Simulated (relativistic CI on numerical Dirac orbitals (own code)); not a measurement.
Calculated at this level of theory: Dirac-Coulomb-Breit CI, separate exchange-only KLI orbitals for each configuration, a model potential for QED, unscaled Slater integrals (own radial code, finite nucleus).

The strongest absorption lines from the ground level of an ion, among the configurations computed and to levels below about 13500 eV (vacuum wavelength in nm, gf): 0.12375 (0.055), 0.12779 (0.072), 0.16634 (0.13), 0.17791 (0.00034), 0.18188 (0.27), 0.28984 (0.00016), 0.67374 (0.94), 4.8693 (0.044).

(1) Which ion is it?
A. At⁷³⁺
B. Es⁸⁵⁺
C. Sg⁹⁴⁺
D. Es⁸⁷⁺

Results:

(1) D. Es⁸⁷⁺ has 12 electrons and the ground level 3s2 1S_0; the strongest line goes to 3s 3p 1P°_1. The pattern of lines fixes the number of electrons, and along that sequence the line energies rise steadily with the charge (about as its square where n changes within one kind of shell, about linearly where n is kept but much faster in heavy ions where fine structure, which grows about as Z⁴, sets the gap, and irregularly where shells cross), which fixes Z. Configurations outside the model, such as inner-shell arrays, can give stronger lines. At this charge energies of transitions that change n are usually good to better than 1 %, and those within a shell (Δn = 0) to a few per cent.

LS names give the leading component of a level, which can be under half, so a name can repeat, a term be missing and a line seem to break the LS rules.

Run time: the calculation behind this needed 1.5 s on one thread (processor not recorded).
